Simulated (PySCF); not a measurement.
# Which orbitals make which state

Species: C3H10FPSi2.
Numbering: `[CH2:1]=[C:2]([CH3:3])[Si@H:4]([F:5])[SiH2:6][PH2:7]` (hydrogens: H8, H9 on C1; H10, H11, H12 on C3; H13 on Si4; H14, H15 on Si6; H16, H17 on P7)

Method: TDDFT B3LYP/def2-SVPD, vertical, gas phase, core orbitals frozen in the response in PySCF 2.14.0, density-fitted response routines. Isolated species at its GFN2-xTB geometry (one conformer only). Torsions of this conformer, `[CH2:1]=[C:2]([CH3:3])[Si@H:4]([F:5])[SiH2:6][PH2:7]`: C1–C2–Si4–F5 -150°, C2–Si4–Si6–P7 -64°, H–P7–Si6–Si4 70°, H–P7–Si6–Si4 163°.

Orbital energies (eV): HOMO-3 -8.83, HOMO-2 -8.22, HOMO-1 -7.50, HOMO -7.33, LUMO -1.10, LUMO+1 -0.75, LUMO+2 -0.08.

Computed singlets:

```json
{"state": "S1", "E (eV)": "5.40", "f": "0.018"}
{"state": "S2", "E (eV)": "5.65", "f": "0.058"}
{"state": "S3", "E (eV)": "5.78", "f": "0.0030"}
{"state": "S4", "E (eV)": "6.02", "f": "0.070"}
{"state": "S5", "E (eV)": "6.29", "f": "0.023"}
{"state": "S6", "E (eV)": "6.42", "f": "0.012"}
{"state": "S7", "E (eV)": "6.47", "f": "0.0025"}
{"state": "S8", "E (eV)": "6.54", "f": "0.029"}
```

Question: Which orbital pair leads each of S1, S2, S3 and S7, and how does its energy difference Δε compare with the excitation energy?

Answer: 

```json
{"state": "S1", "leading configuration": "HOMO→LUMO", "weight": "0.92", "Δε (eV)": "6.22", "E (eV)": "5.40", "E − Δε (eV)": "-0.82", "f": "0.018", "other configurations": "–"}
{"state": "S2", "leading configuration": "HOMO-1→LUMO", "weight": "0.76", "Δε (eV)": "6.40", "E (eV)": "5.65", "E − Δε (eV)": "-0.75", "f": "0.058", "other configurations": "H-1→L+1 (18%)"}
{"state": "S3", "leading configuration": "HOMO→LUMO+1", "weight": "0.91", "Δε (eV)": "6.58", "E (eV)": "5.78", "E − Δε (eV)": "-0.80", "f": "0.0030", "other configurations": "–"}
{"state": "S7", "leading configuration": "HOMO-2→LUMO+1", "weight": "0.62", "Δε (eV)": "7.47", "E (eV)": "6.47", "E − Δε (eV)": "-1.00", "f": "0.0025", "other configurations": "–"}
```

E − Δε runs from -1.00 to -0.75 eV. Among themselves, these states come in the order of their orbital differences.

H and L stand for HOMO and LUMO. The other states: S4 6.02 eV, f 0.070, H-2→L (44%), H-1→L+1 (43%); S5 6.29 eV, f 0.023, H-2→L (42%), H-1→L+1 (21%), H-1→L+2 (12%); S6 6.42 eV, f 0.012, H→L+2 (56%), H→L+4 (39%); S8 6.54 eV, f 0.029, H→L+3 (72%), H-2→L+1 (11%), H→L+4 (8%).

Triplets, Tamm–Dancoff:

| state | E (eV) | λ (nm) | main configurations (H = HOMO, L = LUMO) |
| --- | --- | --- | --- |
| T1 | 4.21 | 294.6 | H-1→L (48%), H-1→L+1 (33%) |
| T2 | 5.11 | 242.7 | H→L (72%), H→L+1 (14%) |
| T3 | 5.31 | 233.4 | H-1→L (34%), H-1→L+1 (28%), H-2→L (22%) |

Summed over the main configurations (up to three a state, each over 8%) of all 8 singlets, the electron leaves HOMO with weight 3.57, HOMO-1 with weight 1.70 and HOMO-2 with weight 1.60.

The TDDFT B3LYP/def2-SVPD run behind this (17 atoms in its input) needed 44 s of wall time on one thread of Intel Xeon Platinum 8488C, with a peak memory of 0.9 GiB. The host was shared with other jobs, which can slow a run.
